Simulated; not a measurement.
Input (FCI/STO-3G):

Input:
```yaml
crystal:
  periodic: [false, false, false]
  atoms:
    - {symbol: Al, position_ang: [0.07951754, -0.50892024, -0.01259072]}
    - {symbol: O, position_ang: [1.09530182, 0.46530510, -0.97250662]}
    - {symbol: H, position_ang: [1.06115209, 1.42158845, -1.04595819]}
    - {symbol: O, position_ang: [-1.17764818, 0.06171992, 0.98554525]}
    - {symbol: H, position_ang: [-1.43610916, 0.97817455, 1.10532848]}
basis:
  gaussian:
    orbitals: STO-3G
magnetization: {spin_polarized: true, initial_magnetization: 1}
correlation: {method: fci, electrons: outside_noble_gas}
```

Output:

```
Functional definition: HF
integrals: 0.00 GiB planned
373 factors; integrals over basis functions are off by at most 5.2e-8 eV
mean field: 0.06 GiB planned
mean field evaluation 1: about -10549.9049 eV, gradient 2.2e1 eV
mean field evaluation 2: about -10549.9646 eV, gradient 2.2e1 eV
mean field evaluation 4: about -10553.7026 eV, gradient 1.6e0 eV
mean field evaluation 8: about -10553.7607 eV, gradient 8.6e-5 eV
mean field -10553.75904432 eV, -387.8434912839 hartree, gradient 1.9e-6 eV, S^2 0.752787; 0 other end points of the search recorded, 0 dependent functions left out
mean field evaluation 16: about -10553.7395 eV, gradient 1.5e-1 eV
7 core orbitals not correlated
reference -10553.73951356 eV, -387.8427735418 hartree; 9, 8 occupied and 5, 6 virtual orbitals, 373 factors
configuration interaction: 0.90 GiB planned
state -10556.79583935 eV, -387.9550914429 hartree
Total energy: -10556.79583935 eV, -387.9550914429 hartree
```
